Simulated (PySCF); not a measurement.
One of the candidates below gave these computed data.

All candidates are C7H6F4.

| technique | computed result |
| --- | --- |
| Rotational structure | rotational constants A, B, C: 1.841, 0.882, 0.694 GHz [GFN2-xTB] |
| Dipole | 4.34 D [PBE0/pcSseg-1] |
| 13C NMR | chemical shifts (computed TMS as zero) by class: 142.3 (1 C), 135.9 (1 C), 135.1 (1 C), 132.6 (1 C), 132.6 (1 C), 81.0 (1 C), 31.8 (1 C) ppm [GIAO PBE0/pcSseg-1] |
| NMR, other nuclei | isotropic shieldings of nuclei other than C and H, by class: 254 (3 F), 355 (1 F) ppm [GIAO PBE0/pcSseg-1] |
| 1H NMR | chemical shifts (computed TMS as zero) by class: 7.07 (1 H), 6.49 (1 H), 6.38 (1 H), 6.01 (1 H), 3.14 (1 H), 2.98 (1 H) ppm [GIAO PBE0/pcSseg-1] |

The electronic properties come from PySCF, for the isolated species, density fitting. Levels stand in brackets. Geometry: GFN2-xTB; no solvent, vibrations or thermal averaging. NMR classes are plain means over equivalent atoms (diastereotopic ones count apart unless rotation or inversion swaps them), as if these changed places fast.

Question: Which candidate is it?
A. `F[C@@H]1C=C(C(F)(F)F)[C@H]2C[C@@H]12`
B. `F[C@@H]1C=C(C(F)(F)F)[C@@H]2C[C@H]12`
C. `FC(F)(F)[C@]12[C@@H]3C[C@@]1(F)C[C@@H]32`
D. `C=C/C(=C/C(=C)F)C(F)(F)F`
E. `F[C@@H]1C=CCC=C1C(F)(F)F`

Answer: E. It is `F[C@@H]1C=CCC=C1C(F)(F)F`. Numbering: `[F:1][C@@H:2]1[CH:3]=[CH:4][CH2:5][CH:6]=[C:7]1[C:8]([F:9])([F:10])[F:11]`. Its formula, C7H6F4, gives 3 degrees of unsaturation: 1 ring and 2 π bonds in the structure found. 7 carbons fall into 7 classes; from least to most shielded: alkene CH carbon [C6] (142.3 ppm), alkene CH carbon [C4] (135.9 ppm), fully substituted alkene carbon [C7] (135.1 ppm), alkene CH carbon [C3] (132.6 ppm), CF3 carbon [C8] (132.6 ppm), sp3 C–F carbon [C2] (81.0 ppm), allylic carbon [C5] (31.8 ppm). Hydrogen classes from least to most shielded: 1 H on an alkene CH carbon, C6 (7.07 ppm), 1 H on an alkene CH carbon, C3 (6.49 ppm), 1 H on an alkene CH carbon, C4 (6.38 ppm), 1 H on an sp3 C–F carbon, C2 (6.01 ppm), 1 H on an allylic carbon, C5 (3.14 ppm), 1 H on an allylic carbon, C5 (2.98 ppm). The other shieldings belong to: 254 ppm, fluorine of a CF3 group [F9/F10/F11]; 355 ppm, alkyl fluorine [F1]. The optimised geometry has point group C1 and is an asymmetric top.

The others, at the same levels:
- `F[C@@H]1C=C(C(F)(F)F)[C@H]2C[C@@H]12` fails: its computed 13C shifts are 154.9 (1 C), 139.1 (1 C), 131.6 (1 C), 99.8 (1 C), 29.8 (1 C), 26.2 (1 C), 25.9 (1 C) ppm, 1H shifts are 6.33 (1 H), 5.58 (1 H), 2.40 (1 H), 2.29 (1 H), 1.23 (1 H), 0.08 (1 H) ppm and rotational constant A is 2.002 GHz (against 1.841 GHz).
- `F[C@@H]1C=C(C(F)(F)F)[C@@H]2C[C@H]12` fails: its computed 13C shifts are 153.3 (1 C), 138.8 (1 C), 131.2 (1 C), 100.1 (1 C), 25.7 (1 C), 22.7 (1 C), 20.1 (1 C) ppm, 1H shifts are 6.20 (1 H), 6.01 (1 H), 2.12 (1 H), 1.96 (1 H), 1.01 (1 H), 0.97 (1 H) ppm and rotational constant A is 2.169 GHz (against 1.841 GHz).
- `FC(F)(F)[C@]12[C@@H]3C[C@@]1(F)C[C@@H]32` fails: it has 5 carbon classes against 7; its computed 13C shifts are 134.8 (1 C), 95.9 (1 C), 52.3 (1 C), 42.2 (2 C), 20.3 (2 C) ppm, 1H shifts are 2.62 (2 H), 2.12 (2 H), 2.04 (2 H) ppm and smallest rotational constant is 0.866 GHz (against 0.694 GHz).
- `C=C/C(=C/C(=C)F)C(F)(F)F` fails: its computed 13C shifts are 171.4 (1 C), 140.9 (1 C), 139.4 (1 C), 134.7 (1 C), 132.1 (1 C), 131.0 (1 C), 109.2 (1 C) ppm, 1H shifts are 6.40 (1 H), 6.27 (1 H), 6.17 (1 H), 5.90 (1 H), 5.45 (1 H), 5.00 (1 H) ppm and dipole moment is 3.53 D (against 4.34 D).

Each candidate is one conformer, not necessarily the lowest. The conformers computed, where there is a choice (atom-mapped SMILES and torsion angles):
- `[F:1][C@@H:2]1[CH:3]=[CH:4][CH2:5][CH:6]=[C:7]1[C:8]([F:9])([F:10])[F:11]`: C6–C7–C8–F9 -102°
- `[F:1][C:2]([F:3])([F:4])[C@:5]12[C@@H:6]3[CH2:7][C@@:8]1([F:9])[CH2:10][C@H:11]23`: F1–C2–C5–C6 -163°
- `[CH2:1]=[CH:2]/[C:3](=[CH:4]/[C:5](=[CH2:6])[F:7])[C:8]([F:9])([F:10])[F:11]`: C1–C2–C3–C4 -157°, C3–C4–C5–C6 159°, C2–C3–C8–F9 -91°

The conformers of `F[C@@H]1C=C(C(F)(F)F)[C@H]2C[C@@H]12` and `F[C@@H]1C=C(C(F)(F)F)[C@@H]2C[C@H]12` aren't listed.

Run times: 5 timed runs behind this (PBE0/pcSseg-1 NMR shielding; inputs of 17 atoms) took 35 s to 2.2 min of wall time each (median 39 s), on one thread (processor not recorded).
